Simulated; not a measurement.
`[CH3][In]([CH3])[SiH3]` + `BCCl` → `[BH2][In]([CH3])[SiH3]` + `CCCl`  (formal exchange of groups at the In–C bond)

Program: an electronic-structure code. Geometries: PBE0-D4/def2-TZVP. ΔE: electronic, gas phase. CCSD(T)/CBS adds triple-zeta CCSD(T) − MP2 to the extrapolated MP2 energy (def2 sets, frozen cores). DFT in def2-TZVPP. Elements past krypton have def2 core potentials. For In outer-core shells are correlated without core-valence functions, which leaves a few kJ/mol of doubt a bond.

`[CH3][In]([CH3])[SiH3]`:

```xyz
13

C    -0.240   -1.742   -1.380
In   -0.014   -0.128    0.042
C     0.460   -0.662    2.084
Si   -0.242    2.343   -0.681
H    -0.600   -1.391   -2.347
H     0.724   -2.236   -1.524
H    -0.937   -2.487   -0.989
H     0.417    0.196    2.754
H     1.468   -1.085    2.122
H    -0.232   -1.429    2.439
H    -1.165    2.525   -1.838
H     1.089    2.875   -1.102
H    -0.730    3.223    0.420
```

`BCCl`:

Cartesian coordinates in Å:
```
B -0.027 -0.666 0.658
C 0.061 0.492 -0.366
Cl -0.611 0.186 -1.989
H 0.425 -0.457 1.748
H -0.514 -1.724 0.401
H 1.108 0.791 -0.491
H -0.441 1.378 0.039
```

`[BH2][In]([CH3])[SiH3]`:

Cartesian coordinates in Å:
```
B 1.049 1.986 1.266
In 0.306 0.191 0.166
C 1.518 -1.436 -0.587
Si -2.220 -0.097 -0.357
H 1.352 2.996 0.698
H 1.129 2.008 2.461
H 1.222 -2.360 -0.086
H 1.330 -1.563 -1.655
H 2.583 -1.270 -0.427
H -2.619 -1.530 -0.466
H -2.536 0.542 -1.669
H -3.114 0.535 0.655
```

`CCCl`:

Cartesian coordinates in Å:
```
C 0.219 0.417 0.643
C -0.043 -0.410 -0.588
Cl -1.777 -0.404 -1.024
H 1.286 0.392 0.882
H -0.334 0.030 1.500
H -0.074 1.456 0.486
H 0.231 -1.455 -0.442
H 0.491 -0.027 -1.457
```

```json
{"level": "revPBE-D4", "ΔE (kJ/mol)": "22.8"}
{"level": "BLYP", "ΔE (kJ/mol)": "27.2"}
```

Question: What does CCSD(T)/CBS give? (Estimate.)

Answer: The calculation gave: +26.1 kJ/mol. The listed levels differ from it by -3.3, 1.1 kJ/mol.

Largest T1 diagnostic among the species: 0.013.

Leaving LDA and LC-ωPBE aside and taking each functional with its dispersion term where it has one, the values, not all of them listed here, spread over 7.4 kJ/mol, from revPBE-D4 to ωB97M-V. At CCSD(T), def2-SVP lies −9.6 kJ/mol from the extrapolated value and def2-TZVPP −0.8 kJ/mol.

CCSD(T)/CBS has its own doubt, a few kJ/mol and more with outer-core shells, so smaller differences from it don't rank the levels.

Wall times of runs on species here (7 to 13 atoms): revPBE-D4/def2-TZVPP single point (4 runs), 1.2 to 2 s each; LC-wPBE/def2-TZVPP single point (4 runs), 1.4 to 2.3 s each; CCSD(T)/def2-SVP single point (4 runs), 1 to 4.6 s each; B97M-V/def2-TZVPP single point (4 runs), 4.3 to 7.5 s each; PBE0-D4/def2-TZVP relaxation (4 runs), 11 to 32 s each; PBE0-D4/def2-TZVP vibrational analysis (4 runs), 53 s to 2.2 min each. They ran on 2 to 4 threads of various AMD EPYC, Arm Neoverse and Intel Xeon processors. The hosts were shared, and the program was a development build.
